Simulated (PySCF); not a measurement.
**Structure revision by computed shifts**

A compound C3H10BN gives the data below (simulated from a calculation) and was assigned the structure `[BH3-][NH2+]CC=C`.

13C{1H} NMR (computed): δ 166.0 (CH), 112.5 (CH2), 33.1 (CH3).

1H NMR (400 MHz, computed): δ 7.03 (dd, J = 21.6, 15.1 Hz, 1H), 5.21 (dd, J = 15.1, 2.4 Hz, 1H), 4.47 (dd, J = 21.6, 2.4 Hz, 1H), 2.68 (br s, 2H), 2.64 (s, 3H), 2.55 (br, 2H).

Level of theory: NMR shieldings at PBE0/pcSseg-1/GIAO, PBE0-D3(BJ)/def2-SVP geometry, B3LYP/pcJ-1 coupling constants (spin–dipole term only in couplings to heteroatoms), in PySCF (single conformer, averaged over atoms made equivalent by symmetry, fast rotation or ring inversion, non-relativistic Hamiltonian, isolated molecule).

References, each an isolated molecule treated in the same way: 1H, 13C against TMS.

**Question.** Compare with the shifts computed for the proposed structure, pairing carbons in order of shift.

**Answer.** Atom-mapped SMILES (the numbers label the heavy atoms): `[BH3-:1][NH2+:2][CH2:3][CH:4]=[CH2:5]` (H(Xn): hydrogen on atom n).

```
atom  computed for proposal  given list  difference
  C4                  145.1       166.0       -20.9
  C5                  117.7       112.5        +5.2
  C3                   52.3        33.1       +19.2
```

The rms difference is 16.7 ppm and the largest -20.9 ppm at C4 (alkene CH). The carbon types in order of shift don't match either: CH, CH2, CH2 for the proposal against CH, CH2, CH3 in the data. The proposal doesn't fit.

**Question.** Which isomer fits?

**Answer.** `C[NH2+][BH2-]C=C`.

δC 166.0: alkene CH. δC 112.5: terminal =CH2 carbon; an sp2 carbon of a C=C bond. δC 33.1: methyl carbon bonded to N; deshielded by the electronegative neighbour. δH 2.64: hydrogen on a methyl carbon bonded to N; its carbon carries N, an electronegative neighbour. The protons at 4.47 and 7.03 share a coupling of 21.6 Hz (vicinal, trans across C=C). The protons at 5.21 and 7.03 share a coupling of 15.1 Hz (vicinal, cis across C=C). The protons at 7.03 and 2.55 share a coupling of 3.0 Hz (vicinal).

Other isomers checked: BNC(C)C (rms 81.0 ppm).

This is the structure that produced the data.

The OH or NH signal is concentration- and solvent-dependent in practice; the value given is the gas-phase one. Hydrogens on boron are broadened and split by 11B (spin 3/2, 80 %) and 10B (spin 3). A carbon bonded to boron is broadened by the quadrupolar boron nucleus and is often missing from a measured spectrum. Splittings below 1 Hz are ignored in the labels, and close J values are merged. Unscaled 3J(H,H) at this level run about 10 % above measured values. Shifts are as computed. Against solution values, carbons near 30 ppm lie about +2 ppm off and those near 130 ppm about +5 ppm. Of 1313 compounds with measured shifts, 239 miss one by over three times the rms of a fit or turn the order of signals round; such compounds aren't used in these exercises. Couplings to exchangeable protons are dropped. Vicinal H,H couplings across rotating CH2–CH2 and CH–CH2 bonds are estimated from the computed gauche and anti values for equal rotamer populations, (2 J gauche + J anti)/3.

Wall-clock times with 15 atoms in the input: PBE0/pcSseg-1 NMR shielding (3 runs), 8.8 to 16 s each; B3LYP/pcJ-1 indirect spin-spin coupling, 27 s. They ran on one thread of Arm Neoverse V2. Each time covers all that its run computed. The hosts were shared with other jobs, which can slow a run.
